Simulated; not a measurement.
**Energy profile**

The step: C₃H₈AlF ([CH3][CH2][Al]([CH3])[F]) → CH₄AlF ([CH3][AlH][F]) + C₂H₄ (C=C); bonds formed: Al1–H4; bonds broken: Al1–C2, C3–H4 (atoms numbered as in the saddle structure below).

Al1  (-0.718, 0.362, 0.152)
C2  (0.869, -0.784, 0.973)
C3  (0.162, -1.713, 0.211)
H4  (-1.124, -1.004, -0.717)
C5  (-0.058, 1.806, -0.974)
F6  (-1.827, 0.589, 1.376)
H7  (1.809, -0.392, 0.604)
H8  (0.679, -0.718, 2.039)
H9  (0.552, -2.069, -0.735)
H10  (-0.567, -2.367, 0.676)
H11  (-0.874, 2.274, -1.529)
H12  (0.669, 1.433, -1.699)
H13  (0.428, 2.581, -0.376)
(Å)

Electronic energies by CCSD(T) at an estimated basis limit (MP2 extrapolated from triple and quadruple zeta, plus CCSD(T) − MP2 in triple zeta), on PBE0-D4/def2-TZVP structures; C3H8AlF, closed shell; no counterpoise correction. Basis: def2-TZVPP and def2-QZVPP; cores frozen in the correlated methods. Extrapolation: Hartree–Fock as exp(−7.88 √X), correlation as X^−2.97.

**Question.** Give the profile in kJ/mol, counted from the start structure. (Judge from chemistry; the value comes from the calculation.)

**Answer.** The calculation gives:
| point | kJ/mol |
| --- | --- |
| start structure | 0.0 |
| saddle | 161.9 |
| end structure | 92.4 |
| separated: CH4AlF (linked as [CH3][AlH][F]; Al1, H4, C5, F6, H11, H12, H13; singlet) + C2H4 (linked as [CH2][CH2]; C2, C3, H7, H8, H9, H10; singlet) | 135.3 |

The T1 diagnostic stays at or below 0.015.

Such eliminations are a main way in which metal alkyl precursors decompose in metal-organic vapour deposition.

For scale, one of the runs: CCSD(T)/def2-TZVPP, 278 basis functions, launched by `dft run in.yaml --threads 8 --pin off --events-out ev --progress --plain --max-ram 19148MiB`. Hardware: 8 CPU threads of a Oxide Virtual Turin-like, shared host. Wall time 66 s; peak host memory 7.9 GiB.
